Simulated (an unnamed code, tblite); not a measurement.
Removing and adding an electron: InCl2(nPr) (C3H7Cl2In). Total charge 0; singlet. Geometry: r2SCAN-D4/def2-SVP. The unnamed code, gas phase; energy differences of separate SCF runs; the oxidised species was run as a doublet alone; the reduced species was run as a doublet alone.

Cartesian coordinates in Å:
```
In -1.524 -1.110 -1.565
Cl -2.554 0.004 -3.369
Cl -1.378 -3.427 -1.975
C -0.739 -0.130 0.196
C 0.739 0.240 0.055
C 1.273 0.927 1.311
H -0.906 -0.825 1.036
H -1.367 0.761 0.360
H 0.884 0.906 -0.814
H 1.340 -0.664 -0.149
H 1.179 0.272 2.192
H 2.337 1.190 1.199
H 0.716 1.855 1.522
```

In the def2 sets In takes a core potential; there is no spin–orbit coupling. The xTB rows come from tblite. Correlated methods freeze 17 core orbitals; core or outer-core shells of In are correlated, in sets that lack core-valence functions. The rows differ in basis, and correlated rows in double-zeta sets carry the largest basis error. In CCSD on the charge 1 doublet the largest single amplitude is 0.16, so its Hartree–Fock determinant may place the open shell otherwise than the density functionals do.

Q: Estimate orbital energies and vertical ionisation energies and electron affinities at: GFN1-xTB; GFN2-xTB; HF/def2-SVP; PBE-D4/def2-TZVP; PBE-D4/def2-TZVPD; PBE0-D4/def2-TZVP; PBE0-D4/def2-TZVPD; PBE-QIDH/def2-TZVP; PBE-QIDH/def2-TZVPD; MP2/def2-SVP; CCSD/def2-SVP; CCSD(T)/def2-SVP.

A: 
```json
{"level": "GFN1-xTB", "−HOMO (eV)": "11.82", "vertical IE (eV)": "14.02", "−LUMO (eV)": "7.34", "vertical EA (eV)": "5.08", "HOMO–LUMO gap (eV)": "4.48", "IE − EA (eV)": "8.94", "remarks": "–"}
{"level": "GFN2-xTB", "−HOMO (eV)": "11.26", "vertical IE (eV)": "13.68", "−LUMO (eV)": "8.04", "vertical EA (eV)": "5.53", "HOMO–LUMO gap (eV)": "3.22", "IE − EA (eV)": "8.15", "remarks": "–"}
{"level": "HF/def2-SVP", "−HOMO (eV)": "–", "vertical IE (eV)": "9.51", "−LUMO (eV)": "–", "vertical EA (eV)": "–", "HOMO–LUMO gap (eV)": "–", "IE − EA (eV)": "–", "remarks": "–"}
{"level": "PBE-D4/def2-TZVP", "−HOMO (eV)": "6.95", "vertical IE (eV)": "9.47", "−LUMO (eV)": "2.62", "vertical EA (eV)": "–", "HOMO–LUMO gap (eV)": "4.33", "IE − EA (eV)": "–", "remarks": "–"}
{"level": "PBE-D4/def2-TZVPD", "−HOMO (eV)": "6.99", "vertical IE (eV)": "–", "−LUMO (eV)": "2.71", "vertical EA (eV)": "0.61", "HOMO–LUMO gap (eV)": "4.29", "IE − EA (eV)": "–", "remarks": "HOMO above zero (-1 doublet)"}
{"level": "PBE0-D4/def2-TZVP", "−HOMO (eV)": "8.14", "vertical IE (eV)": "9.86", "−LUMO (eV)": "1.77", "vertical EA (eV)": "–", "HOMO–LUMO gap (eV)": "6.37", "IE − EA (eV)": "–", "remarks": "–"}
{"level": "PBE0-D4/def2-TZVPD", "−HOMO (eV)": "8.17", "vertical IE (eV)": "–", "−LUMO (eV)": "1.87", "vertical EA (eV)": "0.48", "HOMO–LUMO gap (eV)": "6.30", "IE − EA (eV)": "–", "remarks": "HOMO above zero (-1 doublet)"}
{"level": "PBE-QIDH/def2-TZVP", "−HOMO (eV)": "–", "vertical IE (eV)": "10.22", "−LUMO (eV)": "–", "vertical EA (eV)": "–", "HOMO–LUMO gap (eV)": "–", "IE − EA (eV)": "–", "remarks": "–"}
{"level": "PBE-QIDH/def2-TZVPD", "−HOMO (eV)": "–", "vertical IE (eV)": "–", "−LUMO (eV)": "–", "vertical EA (eV)": "0.36", "HOMO–LUMO gap (eV)": "–", "IE − EA (eV)": "–", "remarks": "–"}
{"level": "MP2/def2-SVP", "−HOMO (eV)": "–", "vertical IE (eV)": "10.08", "−LUMO (eV)": "–", "vertical EA (eV)": "–", "HOMO–LUMO gap (eV)": "–", "IE − EA (eV)": "–", "remarks": "–"}
{"level": "CCSD/def2-SVP", "−HOMO (eV)": "–", "vertical IE (eV)": "9.93", "−LUMO (eV)": "–", "vertical EA (eV)": "–", "HOMO–LUMO gap (eV)": "–", "IE − EA (eV)": "–", "remarks": "–"}
{"level": "CCSD(T)/def2-SVP", "−HOMO (eV)": "–", "vertical IE (eV)": "9.86", "−LUMO (eV)": "–", "vertical EA (eV)": "–", "HOMO–LUMO gap (eV)": "–", "IE − EA (eV)": "–", "remarks": "–"}
```

   A HOMO above zero means that the electron is unbound at that level or that self-interaction error raises the level; the energy of removing that electron tells which. Raw xTB energy differences between charge states are shifted by several eV; the methods need an empirical correction for them.

Timing: timed runs behind this (inputs of 13 atoms), on AMD EPYC 7R13. For example: PBE-D4/def2-TZVP single point in the unnamed code (2 runs), 3.9 to 10 s each on 2 threads; PBE0-D4/def2-TZVPD single point in the unnamed code (2 runs), 6.5 to 9.5 s each on one NVIDIA H100 GPU, with 2 threads; PBE-D4/def2-TZVPD single point in the unnamed code (2 runs), 9 to 11 s each on one NVIDIA H100 GPU, with 2 threads; CCSD(T)/def2-SVP single point in the unnamed code (2 runs), 8.5 to 12 s each on one NVIDIA H100 GPU, with 2 threads; PBE0-D4/def2-TZVP single point in the unnamed code (2 runs), 12 to 22 s each on 2 threads. The hosts and some GPUs were shared, so the times are rough. The unnamed code was a development build.
